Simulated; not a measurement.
Values are calculated unless marked as measured or tabulated.
Question: The mean radii <r> (bohr) of the occupied orbitals of an atom or ion are listed with their occupations. Code: a radial shooting solver on a logarithmic mesh with Libxc functionals. Model: non-relativistic Kohn-Sham, exchange-only B88, spin-polarised, spherical densities, point nucleus.

| orbital | occ. | <r> |
|---|---|---|
| 1s | 2 | 0.01558 |
| 2s | 2 | 0.06509 |
| 2p | 6 | 0.05485 |
| 3s | 2 | 0.1596 |
| 3p | 6 | 0.1511 |
| 3d | 10 | 0.1306 |
| 4s | 2 | 0.3157 |
| 4p | 6 | 0.3112 |
| 4d | 10 | 0.2987 |

Name the element and its charge. Open shells, if any, are filled with parallel spins first.

Answer: Z = 97, berkelium, charge +51: Bk51+ in [Kr] 4d10. The 1s radius gives Z: for a bare nucleus <r> = 1.5/Z, 0.01546 bohr for Z = 97, and screening makes it slightly larger (0.01558 here). The occupations add up to 46, and the charge is Z minus that.

Cost: the run behind this needed 0.28 s of wall time on one thread (processor not recorded).
